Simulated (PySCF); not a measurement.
In(H)3(MeCN) (C₂H₆InN), SMILES CC#N.[InH3] (of its parts, which are bonded in the computed structure), neutral, multiplicity 1.

Coordinates come from a B3LYP-D3(BJ)/def2-SVP optimisation. The structure was generated by enumeration; whether it is a known compound was not checked. The def2 effective core potentials stand for the cores of In; spin–orbit coupling is left out.

All values below come from IEF-PCM-B3LYP/def2-SVP (PySCF 2.14.0).

The values are the electrostatic part of the solvation free energy, E(continuum) − E(gas) at the gas-phase geometry, in a cavity of scaled van der Waals radii (PySCF's table); cavitation and dispersion terms are not included. A continuum can't describe solvent molecules that bind to the metal. In vacuum the orbital gap is 6.41 eV. The dipole moment in vacuum is 7.09 D.

Computed values in water (ε = 78.36), methanol (ε = 32.61), 1-octanol (ε = 9.86):
```csv
solvent,ε,ΔG(elec) (kcal/mol),dipole (D),gap (eV)
water,78.36,-9.1,8.32,7.33
methanol,32.61,-8.9,8.29,7.32
1-octanol,9.86,-8.0,8.18,7.28
```
